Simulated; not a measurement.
Computed with an electronic-structure code on PBE0-D4/def2-TZVP structures; ΔE is electronic, products minus reactants. CBS: MP2 limit from def2 TZ/QZ plus the TZ coupled-cluster correction, frozen cores. This one scheme is used for every species. Functionals use def2-TZVPP. B3LYP here is the variant with VWN-RPA as its local correlation; programs differ in this. For Br outer-core shells are correlated without core-valence functions, which leaves a few kJ/mol of doubt a bond. Scalar relativity is left out up to krypton. One conformer a species, not always the lowest.

`N[Si](N)(O)Br` + CH₄ → `C[Si](N)(O)Br` + NH₃  (formal exchange of groups at the Si–N bond)

(1) Is it downhill or uphill in electronic energy at CCSD(T)/CBS, and by how much? (An estimate is asked.)

(2) What do these levels give: ωB97M-V, B2PLYP, r2SCAN, B3LYP, CCSD(T)/def2-TZVPP, CCSD/CBS(def2)? (Best estimate.)

Largest T1 diagnostic among the species: 0.009.

Answers

(1) Computed: Uphill: ΔE = +68.6 kJ/mol.

(2) The calculation gave: ωB97M-V 69.6, B2PLYP 72.0, r2SCAN 70.1, B3LYP 71.5, CCSD(T)/def2-TZVPP 68.9, CCSD/CBS(def2) 69.8 kJ/mol.

In def2-TZVPP, CCSD(T) changes the Hartree–Fock value by −10.2 kJ/mol (the triples alone add −1.3 kJ/mol) and MP2 changes it by −8.5 kJ/mol. From PBE to PBE0 (25 % exact exchange), in def2-TZVPP and without D4, ΔE moves by +3.1 kJ/mol.

Wall times of runs on species here (4 to 11 atoms): B97M-V/def2-TZVPP single point (3 runs), 1 to 8.5 s each on 2 to 4 threads; PBE0-D4/def2-TZVP relaxation (4 runs), 0.85 to 32 s each on 2 to 4 threads, plus one NVIDIA H100 GPU for one of the runs. The processor was AMD EPYC 7R13 (where recorded). Some hosts and some GPUs were shared, so the times are rough. The program was a development build.
